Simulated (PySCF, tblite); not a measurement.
Species: C₄H₁₀O₃S.
Bonds: C1–C2, C2–C3, C2–C4, C2–S5, S5–O6 (double), S5–O7 (double), S5–O8. Hydrogens: H9, H10, H11 on C1; H12, H13, H14 on C3; H15, H16, H17 on C4; H18 on O8.

The geometry is computed with GFN2-xTB (gas phase).

(1) What internal coordinates does the optimisation give?

Results:

(1) 
```json
{"bond": "C1–C2, C2–C3, C2–C4", "length (Å)": "1.514", "order": "single"}
{"bond": "C2–S5", "length (Å)": "1.827", "order": "single"}
{"bond": "S5=O6, S5=O7", "length (Å)": "1.431", "order": "double"}
{"bond": "S5–O8", "length (Å)": "1.630", "order": "single"}
{"bond": "C1–H9 and 8 like bonds", "length (Å)": "1.088", "order": "single"}
{"bond": "O8–H18", "length (Å)": "0.959", "order": "single"}
```

Bonds in one row agree within 0.01 Å and their mean is given. Orders are formal, as drawn. A selection of angles:
```json
{"angle": "C2–C1–H9", "degrees": "110.6"}
{"angle": "C2–C1–H10", "degrees": "109.4"}
{"angle": "H9–C1–H10", "degrees": "108.9"}
{"angle": "C1–C2–C3", "degrees": "112.6"}
{"angle": "C1–C2–S5", "degrees": "106.6"}
{"angle": "C3–C2–S5", "degrees": "103.9"}
{"angle": "C4–C2–S5", "degrees": "105.6"}
{"angle": "H13–C3–H14", "degrees": "108.3"}
{"angle": "C2–S5–O6", "degrees": "111.2"}
{"angle": "C2–S5–O7", "degrees": "110.2"}
{"angle": "C2–S5–O8", "degrees": "101.6"}
{"angle": "O6–S5–O7", "degrees": "118.1"}
{"angle": "O6–S5–O8", "degrees": "106.0"}
{"angle": "O7–S5–O8", "degrees": "108.3"}
{"angle": "S5–O8–H18", "degrees": "109.4"}
```

Torsions: C1–C2–S5–O6 52° (synclinal); H18–O8–S5–C2 124° (anticlinal). The mirror-image conformer, all signs reversed, is as good.

The O–S distances run from 1.428 Å (S5=O7, drawn double) to 1.630 Å (S5–O8, drawn single), a spread of 0.202 Å. S5 (sulfonyl sulfur) is distorted tetrahedral (angles from 101.6° to 118.1°). Of the pairs four or more bonds apart, O7···H17 is among the closest relative to their van der Waals radii: 2.55 Å, 94 % of the sum of Bondi's values.

Its GFN2-xTB frequencies are all real (lowest 70 cm⁻¹). One conformer, not necessarily the lowest (C2–S5–O8–H 124°).

Cost: one of the runs behind this, the PBE0/pcSseg-1 NMR shielding run (18 atoms in its input), needed 31 s on one thread (processor not recorded).
